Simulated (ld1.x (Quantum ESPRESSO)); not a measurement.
**Pu ultrasoft: all-electron and pseudo phase curves**

plutonium (Pu), ultrasoft, made with ld1.x (Quantum ESPRESSO) 7.5 (PBE, fully relativistic). Core [Xe] 4f14 5d10, reference 5f6 6s2 6p6 6d0 7s0 7p0 (charge +2). Waves: 6s (bound): rcut 2.25, rcutus 2.50 bohr; 7s (bound, empty): rcut 2.25, rcutus 2.50 bohr; 6p (bound): rcut 2.25, rcutus 2.85 bohr; 7p (bound, empty): rcut 2.25, rcutus 2.85 bohr; 6d (bound, empty): rcut 3.10, rcutus 4.15 bohr; 6d channel at 2.05 Ry: rcut 3.10, rcutus 4.15 bohr; 5f (bound): rcut 1.15, rcutus 1.55 bohr; 5f channel at -1 Ry: rcut 1.15, rcutus 1.55 bohr. Local part: all-electron potential smoothed inside 3.75 bohr (lloc = -1). Core correction: a·sin(br)/r model core, default radius (core density twice the valence density). Augmentation charge: PSQ, radius 1.10 bohr.

Open shells are filled in proportion to 2j + 1 (rel_dist='average').

The phase is arctan(r·u′/u) with u = r·R(r), unwrapped; energies in Ry, scanned from -7 to 5 Ry. A pole is an energy at which the radial function vanishes at the test radius. The pseudo phase is shifted by a multiple of π to meet the all-electron one at the reference energy, and phase errors are pseudo minus all-electron; the curves can meet again beyond the range given. Levels narrower than the energy grid can be missing from the lists of poles. n/a: not evaluated, since a narrow level or a reset projector energy made the automatic matching unsafe.

```
channel  radius (bohr)  reference energy (Ry)  poles, all-electron       poles, pseudo  unbroken range about the reference energy with phases within 0.05 rad  phase error 1 Ry above the reference energy (rad)
      s           4.48                  -1.07          -0.71, 2.26         -0.70, 2.63                                                              below 0.3                                             +0.011
   p1/2           4.48                  -0.79   -3.16, -0.18, 2.94  -3.16, -0.17, 3.44                                                              below 0.8                                             +0.006
   p3/2           4.48                  -0.69    -2.44, 0.18, 3.52   -2.44, 0.19, 4.01                                                              below 1.3                                             +0.003
   d3/2           4.48                  -1.00    -0.87, 1.34, 4.94         -0.87, 1.36                                                             below -0.2                                             +0.142
   d5/2           4.48                  -0.95          -0.80, 1.44         -0.80, 1.46                                                             below -0.1                                             +0.112
   f5/2           4.48                  -1.15           0.74, 3.44          0.79, 4.33                                                                    n/a                                                n/a
   f7/2           4.48                  -1.07    -1.06, 0.76, 3.48   -1.06, 0.82, 4.37                                                              below 1.4                                             +0.027
```

Phases in the d5/2 channel:

| E (Ry) | all-electron | pseudo |
| --- | --- | --- |
| -7.00 | 1.481 | 1.481 |
| -6.74 | 1.479 | 1.479 |
| -6.48 | 1.477 | 1.477 |
| -6.22 | 1.475 | 1.475 |
| -5.96 | 1.473 | 1.473 |
| -5.70 | 1.470 | 1.470 |
| -5.44 | 1.467 | 1.467 |
| -5.18 | 1.464 | 1.464 |
| -4.92 | 1.461 | 1.461 |
| -4.66 | 1.457 | 1.458 |
| -4.40 | 1.453 | 1.453 |
| -4.14 | 1.449 | 1.449 |
| -3.88 | 1.444 | 1.444 |
| -3.62 | 1.438 | 1.438 |
| -3.36 | 1.431 | 1.431 |
| -3.10 | 1.423 | 1.424 |
| -2.84 | 1.414 | 1.414 |
| -2.58 | 1.402 | 1.403 |
| -2.32 | 1.388 | 1.388 |
| -2.06 | 1.368 | 1.369 |
| -1.80 | 1.339 | 1.340 |
| -1.54 | 1.288 | 1.290 |
| -1.28 | 1.162 | 1.165 |
| -1.02 | -0.309 | -0.303 |
| -0.76 | -1.617 | -1.614 |
| -0.50 | -1.782 | -1.774 |
| -0.24 | -1.947 | -1.926 |
| 0.02 | -2.368 | -2.278 |
| 0.28 | -3.744 | -3.558 |
| 0.54 | -4.375 | -4.334 |
| 0.80 | -4.554 | -4.540 |
| 1.06 | -4.638 | -4.632 |
| 1.32 | -4.692 | -4.689 |
| 1.58 | -4.733 | -4.732 |
| 1.84 | -4.772 | -4.771 |
| 2.10 | -4.814 | -4.814 |
| 2.36 | -4.871 | -4.870 |
| 2.62 | -4.972 | -4.961 |
| 2.88 | -5.244 | -5.173 |
| 3.14 | -6.546 | -6.021 |
| 3.40 | -7.452 | -7.258 |
| 3.66 | -7.647 | -7.562 |
| 3.92 | -7.727 | -7.672 |
| 4.18 | -7.772 | -7.729 |
| 4.44 | -7.803 | -7.764 |
| 4.70 | -7.826 | -7.789 |
| 4.96 | -7.845 | -7.809 |

Time and hardware: the run behind this took 3.1 s of wall time on one thread (processor not recorded).
